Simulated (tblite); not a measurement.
Al2Br2F4, singlet, geometry from GFN2-xTB (such geometries of metal compounds can be far from the true shape); GFN1-xTB in tblite.

Here is a job for tblite.
```
$ tblite run mol.xyz --method gfn1 --charge 0 --spin 0 --grad --json tblite.json --no-restart

# file mol.xyz
8

Al     1.55810956    -0.00134451     0.00036310
Al    -1.55809240     0.00136709     0.00731589
Br     0.00155530     1.81553385    -0.01098241
F      2.26190107     0.00238496     1.47426211
F      2.27338087    -0.00628316    -1.46799452
Br    -0.00158050    -1.81556702    -0.00029714
F     -2.25529235     0.00631564     1.48434075
F     -2.27991639    -0.00232106    -1.45783533
```

Question: What does tblite print? Leave out banner, timings and long lists.

Answer: 
```
xTB calculator
 | screened Coulomb repulsion
 | Coulomb electrostatics
 |  * isotropic Klopman-Ohno-Mataga-Nishimoto electrostatics
 |  * onsite third-order electrostatics
 | DFT-D3(BJ) dispersion correction

halogen bonding energy    0.0000000000000E+00 Eh
repulsion energy          6.1286760492331E-02 Eh
dispersion energy        -3.9676296376258E-03 Eh
number of electrons       4.8000000000000E+01 e
integral cutoff           4.0000000000000E+01 bohr

------------------------------------------------------------
  cycle        total energy    energy error   density error
------------------------------------------------------------
      1     -31.08203885046  -3.1139358E+01   6.2472205E-01
      2     -31.33466408448  -2.5262523E-01   3.0380640E-01
      3     -31.33221249339   2.4515911E-03   9.9533255E-02
      4     -31.27431912167   5.7893372E-02   1.5855592E-01
      5     -31.33614235501  -6.1823233E-02   7.0253869E-02
      6     -31.35108337002  -1.4941015E-02   3.3560987E-03
      7     -31.35107969501   3.6750069E-06   3.3244121E-03
      8     -31.35111128026  -3.1585248E-05   8.0905397E-04
      9     -31.35111307230  -1.7920377E-06   3.3277575E-05
     10     -31.35111307577  -3.4788208E-09   4.9174038E-06
------------------------------------------------------------

electronic energy        -3.1408432206629E+01 Eh
total energy             -3.1351113075774E+01 Eh

Post processing:
 | Mayer-Wiberg bond orders

[Info] Tight-binding results written to 'tblite.txt'
[Info] JSON dump of results written to 'tblite.json'
```
